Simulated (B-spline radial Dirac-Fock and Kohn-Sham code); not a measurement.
**Ionisation of each subshell: Ac⁺**

System: Ac⁺, configuration [Rn] 6d1 7s1 (not the ground configuration); nuclear rms radius 5.6697 fm (A = 227).

Calculated with a radial finite-basis atomic code, using Dirac-Fock ΔSCF + Breit + QED. Correlation energy is missing from these numbers. Energies are counted from the vacuum level. Subshells whose hole state is unreliable or did not converge are left out.

All terms are in eV, carry their sign (relaxation lowers the binding energy) and add up to the binding energy; ⟨r⟩ is the mean radius of the orbital in the initial state.

```tsv
subshell	−ε (Koopmans)	relaxation	Breit	QED	binding energy	⟨r⟩ (bohr)
K (1s)	107522.1	-101.65	-427.59	-227.57	106765.2	0.014
L1 (2s)	20015.4	-60.79	-52.01	-36.82	19865.8	0.059
L2 (2p1/2)	19250.4	-66.40	-86.09	-2.28	19095.6	0.048
L3 (2p3/2)	15996.5	-60.92	-47.14	-4.60	15883.8	0.058
M1 (3s)	5075.7	-34.11	-10.03	-8.65	5022.9	0.154
M2 (3p1/2)	4729.7	-35.62	-17.07	-0.77	4676.3	0.146
M3 (3p3/2)	3978.5	-32.60	-8.64	-1.20	3936.1	0.163
M4 (3d3/2)	3428.2	-36.20	-7.43	0.64	3385.2	0.141
M5 (3d5/2)	3274.5	-35.19	-4.82	0.25	3234.7	0.146
N1 (4s)	1309.4	-15.38	-2.16	-2.24	1289.6	0.337
N2 (4p1/2)	1154.2	-15.49	-3.83	-0.13	1134.7	0.337
N3 (4p3/2)	959.3	-13.89	-1.61	-0.25	943.5	0.371
N4 (4d3/2)	709.3	-14.09	-1.10	0.20	694.3	0.370
N5 (4d5/2)	672.9	-13.61	-0.49	0.11	658.9	0.381
N6 (4f5/2)	344.0	-14.21	0.15	0.18	330.2	0.375
N7 (4f7/2)	335.0	-13.96	0.41	0.14	321.6	0.381
O1 (5s)	299.0	-5.90	-0.38	-0.51	292.2	0.719
O2 (5p1/2)	238.1	-5.63	-0.71	0.00	231.8	0.753
O3 (5p3/2)	194.5	-4.98	-0.21	-0.02	189.3	0.828
O4 (5d3/2)	102.2	-4.36	-0.05	0.06	97.87	0.945
O5 (5d5/2)	95.75	-4.18	0.05	0.05	91.66	0.974
P2 (6p1/2)	36.84	-1.42	-0.10	0.01	35.34	1.816
P3 (6p3/2)	29.38	-1.12	-0.01	0.00	28.25	2.038
P4,5 (6d)	10.17	-0.30	0.01	0.01	9.89	3.262
Q1 (7s)	10.43	-0.11	-0.01	-0.01	10.29	4.202
```

For the deepest level, K (1s), the Breit terms make up -0.400 % of the binding energy, QED -0.213 % and orbital relaxation -0.095 %.

Spin-orbit splittings: 2p 3211.8 eV, 3p 740.2 eV, 3d 150.5 eV, 4p 191.2 eV, 4d 35.43 eV, 4f 8.58 eV, 5p 42.49 eV, 5d 6.21 eV.
